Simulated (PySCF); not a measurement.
## A series of related compounds

GIAO PBE0/pcSseg-1 with x2c-TZVPall-2c (s decontracted) on the heavy atoms, X2C, PBE0-D3(BJ)/def2-SVP geometries, gas phase, PySCF. M is the heaviest atom of each compound, L the lightest kind of atom bonded to it; the spin change is spin–orbit less spin-free X2C; one conformer each, equivalent atoms averaged; a dash stands where the basis or a missing run makes a value unusable.

Known, with spin–orbit coupling:
```json
{"compound": "[Pt(PMe2H)Cl3]-", "M": "Pt", "σ(M), ppm": "6478", "δ(M), ppm (reference)": "-4087 (PtCl6(2-))", "L": "P", "σ(L), ppm": "397.9", "spin change at L, ppm": "+70.8", "size of Vzz(M), au": "1.43", "ρ(M) less the first compound's, bohr⁻³": "–"}
```

Question: Fill in the table for: [Pt(PMe3)Cl3]-.

Answer: 
```
      compound   M  σ(M), ppm  δ(M), ppm (reference)  L  σ(L), ppm  spin change at L, ppm  size of Vzz(M), au  ρ(M) less the first compound's, bohr⁻³
[Pt(PMe3)Cl3]-  Pt       6460      -4069 (PtCl6(2-))  P      393.2                  +81.5                1.44                                    -0.1
```

Timing: 4 timed runs behind this (inputs of 14 to 17 atoms) took 3.5 to 21 min of wall time each, on one thread of Arm Neoverse V2. The hosts were shared with other jobs, which can slow a run.
